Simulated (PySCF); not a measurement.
**Two-component Hartree-Fock for Cf⁶³⁺ (californium, charge +63)**

Start: [Ar] 3d10 4s2 4p5; 4p1/2 filled at m_j = -1/2, +1/2; 4p3/2 filled at m_j = -1/2, +1/2, +3/2. Calculated with PySCF 2.14 in an uncontracted even-tempered set (15 s from 12 bohr⁻², ratio 2.8; 14 p from 15 bohr⁻², ratio 2.8; 8 d from 27 bohr⁻², ratio 2.8; 4 f from 66 bohr⁻², ratio 3): generalised Hartree-Fock with the X2C-1e Hamiltonian and a Gaussian nucleus; one run each with spin-orbit coupling (SO) switched off, then screened by Boettger's factors.

| spinor shell | electrons | ε, spin-free (eV) | ε, screened SO (eV) | weight of nominal j (screened SO) | rms radius, screened SO (bohr) |
| --- | --- | --- | --- | --- | --- |
| 1s1/2 | 2 | -139745.3 | -139620.4 | 1.000 | 0.0138 |
| 2s1/2 | 2 | -30086.9 | -30044.5 | 1.000 | 0.0560 |
| 2p1/2 | 2 | -25215.7 | -29156.3 | 1.000 | 0.0466 |
| 2p3/2 | 4 | -25215.7 | -23880.3 | 1.000 | 0.0570 |
| 3s1/2 | 2 | -10528.2 | -10512.2 | 1.000 | 0.142 |
| 3p1/2 | 2 | -9164.0 | -10123.5 | 1.000 | 0.134 |
| 3p3/2 | 4 | -9164.0 | -8823.3 | 1.000 | 0.153 |
| 3d3/2 | 4 | -8097.0 | -8243.2 | 1.000 | 0.132 |
| 3d5/2 | 6 | -8097.0 | -7986.8 | 1.000 | 0.136 |
| 4s1/2 | 2 | -5004.2 | -4998.7 | 1.000 | 0.296 |
| 4p1/2 | 2 | -4515.1 | -4832.3 | 1.000 | 0.287 |
| 4p3/2 | 3 | -4515.1 | -4400.7 | 1.000 | 0.311 |

```json
{"quantity": "E (hartree)", "spin-free": "-29523.11934", "screened SO": "-29660.55470"}
{"quantity": "M_J", "spin-free": "3/2", "screened SO": "3/2"}
{"quantity": "⟨J²⟩", "spin-free": "3.750", "screened SO": "3.750"}
{"quantity": "⟨L²⟩", "spin-free": "2.000", "screened SO": "2.250"}
{"quantity": "⟨S²⟩", "spin-free": "0.750", "screened SO": "1.000"}
```

Each row is a mean over spinors that exchange with the open shell spreads, by up to 18.327 eV (4s1/2).

Breit and QED terms are absent; they matter most for the inner s and p1/2 levels.

Densities and radii are taken from the X2C orbitals without a picture-change correction, which distorts them close to the nucleus.

Without spin-orbit coupling the j labels of p, d and f shells carry no meaning; the spin-free column gives the mean over the occupied spinors of each nl shell.

Cost: two timed runs behind this took 9 s of wall time each, on one thread of Arm Neoverse V1. The hosts were shared with other jobs, which can slow a run. Work shared with other runs, such as the integrals, isn't counted.
